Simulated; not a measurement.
The berkelium ion Bk4+, 93 electrons, occupied as [Hg] 5f7 6p5.5 6d0.5 (fractional occupations, a model configuration). Calculated with a radial shooting solver on a logarithmic mesh with Libxc functionals: scalar-relativistic Kohn-Sham, revPBE, spin-unpolarised, spherical densities, point nucleus. Some entries of the table are withheld. Estimate them.

orbital,occ.,eigenvalue (hartree),<1/r> (bohr^-1)
1s,2,-4866.455,136.2
2s,2,-930.2152,(1)
2p,6,-756.5523,25.86
3s,2,-240.1169,11.75
3p,6,-192.5612,10.02
3d,10,-154.9449,9.236
4s,2,-64.34385,(2)
4p,6,-48.86130,4.448
4d,10,-34.54464,4.016
4f,14,(3),3.678
5s,2,-15.95078,2.360
5p,6,-11.04202,2.016
5d,10,-6.21183,1.693
6s,2,-3.62386,1.027
6p,5.5,(4),(5)
5f,7,-1.79075,1.184
6d,0.5,-1.28948,0.5852
7s,0,(6),0.4508
7p,0,-0.92240,0.3680

Answer. 
(1) 2s <1/r> (bohr^-1): 32.08
(2) 4s <1/r> (bohr^-1): 5.141
(3) 4f eigenvalue (hartree): -19.79471
(4) 6p eigenvalue (hartree): -2.39840
(5) 6p <1/r> (bohr^-1): 0.8239
(6) 7s eigenvalue (hartree): -1.22215

The calculation behind this took 0.28 s on one thread (processor not recorded).
